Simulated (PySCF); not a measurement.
## Field gradients at the hydrogen positions

Compound: C8H14OP (charge +1).
SMILES with atom numbers: `[CH3:1]/[CH:2]=[CH:3]\[PH+:4]1[CH2:5][CH2:6][C:7](=[O:8])[CH2:9][CH2:10]1` (hydrogens: H11, H12, H13 on C1; H14 on C2; H15 on C3; H16 on P4; H17, H18 on C5; H19, H20 on C6; H21, H22 on C9; H23, H24 on C10)

Cartesian coordinates in Å at the GFN2-xTB level; atoms count from 1:
```
atom  x, y, z in Å
C1     3.2538   -0.3694   -0.7915
C2     2.8947    0.7884    0.0493
C3     1.6944    1.0258    0.5837
P4     0.2690   -0.0282    0.3806
C5    -0.5376    0.0759   -1.2452
C6    -1.8690   -0.6849   -1.2044
C7    -2.7853   -0.1280   -0.1202
O8    -3.7935    0.4634   -0.3668
C9    -2.2929   -0.3648    1.3022
C10   -1.0099    0.4298    1.5786
H11    4.0908   -0.9057   -0.3439
H12    2.4153   -1.0528   -0.9289
H13    3.5973   -0.0219   -1.7661
H14    3.6916    1.4965    0.2403
H15    1.5066    1.9031    1.1910
H16    0.5604   -1.3608    0.6048
H17    0.1184   -0.3246   -2.0231
H18   -0.7063    1.1367   -1.4629
H19   -1.6965   -1.7481   -1.0188
H20   -2.3731   -0.5809   -2.1669
H21   -3.0735   -0.0452    1.9949
H22   -2.1191   -1.4338    1.4490
H23   -0.6477    0.2445    2.5949
H24   -1.1996    1.5049    1.4769
```

Level: PBE0/pcSseg-1 (PySCF, non-relativistic); Q(2H) = 0.00286 b; rigid geometry, the same for H and D, with no vibrational averaging.

Task: Rank these positions by the coupling χzz of a deuteron there, largest first.
A. H18 (methylene hydrogen)
B. H16 (P–H hydrogen)
C. H15 (vinylic hydrogen)
D. H11 (methyl hydrogen)
E. H12 (methyl hydrogen)
F. H19 (methylene hydrogen)

Result: C (213 kHz), E (208 kHz), D (204 kHz), F (199 kHz), A (193 kHz), B (132 kHz).

Task: What are Vzz, η and χzz (234.96 MHz × Q × Vzz) at all hydrogens?

Result: 
```
atom  bonded to  bond length (Å)  Vzz (au)     η  χzz (kHz)
 H11         C1            1.090    0.3029  0.03        204
 H12         C1            1.090    0.3089  0.07        208
 H13         C1            1.090    0.3034  0.03        204
 H14         C2            1.083    0.3100  0.03        208
 H15         C3            1.083    0.3173  0.12        213
 H16         P4            1.382    0.1967  0.01        132
 H17         C5            1.094    0.2959  0.04        199
 H18         C5            1.096    0.2875  0.03        193
 H19         C6            1.093    0.2955  0.02        199
 H20         C6            1.091    0.2943  0.03        198
 H21         C9            1.091    0.2941  0.03        198
 H22         C9            1.093    0.2956  0.02        199
 H23        C10            1.095    0.2924  0.03        197
 H24        C10            1.096    0.2872  0.03        193
```

Task: Average by the element that carries the hydrogen.

Result: on C: 201 kHz over 13 positions, mean bond length 1.091 Å; on P: 132 kHz over 1 position, mean bond length 1.382 Å.

Task: How does χzz go with the bond length over the 13 C–H bonds?

Result: A straight-line fit has a slope of -13.5 kHz for each 0.01 Å, with a correlation coefficient of -0.92, over lengths from 1.083 to 1.096 Å. The longer bonds have the smaller couplings here.

Geometry: GFN2-xTB, one conformer, isolated ion. GFN2-xTB bond lengths can be off by several hundredths of an ångström, more for odd bonds, and the gradients follow them. These gradients aren't converged with respect to the basis.

Timing: the PBE0/pcSseg-1 NMR shielding run behind this (24 atoms in its input) took 50 s (wall time) on one thread (processor not recorded).
